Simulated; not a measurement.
The numbers below are computed, except where a source is named.
Species: the krypton ion Kr15+. Configuration: [Ar] 3d3 (the NIST ground configuration). Level of theory: Dirac Kohn-Sham, exchange-only PBE, spin-unpolarised, spherical densities, finite nucleus; open shells fill j = l - 1/2 first; Fermi nuclear charge, rms radius 4.1884 fm (a radial shooting solver on a logarithmic mesh with Libxc functionals).

Normalised radial functions P(r) = r R(r) (large component), r in bohr:

```
   r/bohr * 3d5/2 (the largest magnitude, 1.5, reaches the edge; | marks zero)
 0.002442 *
 0.003055 *
 0.003821 *
 0.004781 *
 0.005981 *
 0.007483 *
 0.009362 *
  0.01171 *
  0.01465 *
  0.01833 *
  0.02293 *
  0.02869 |*
   0.0359 |*
  0.04491 | *
  0.05574 |  *
  0.06973 |     *
  0.08724 |        *
   0.1091 |              *
   0.1365 |                     *
   0.1708 |                              *
   0.2137 |                                        *
   0.2674 |                                                 *
   0.3345 |                                                      *
   0.4185 |                                                      *
   0.5236 |                                              *
    0.655 |                                  *
   0.8195 |                    *
    1.025 |         *
    1.283 |  *
    1.605 |*
```

3d5/2 (empty): eigenvalue -510.42 eV, 0 radial nodes, <r> = 0.453 bohr, 90 % of the charge inside 0.706 bohr.

The calculation behind this took 0.07 s of wall time on one thread (processor not recorded).
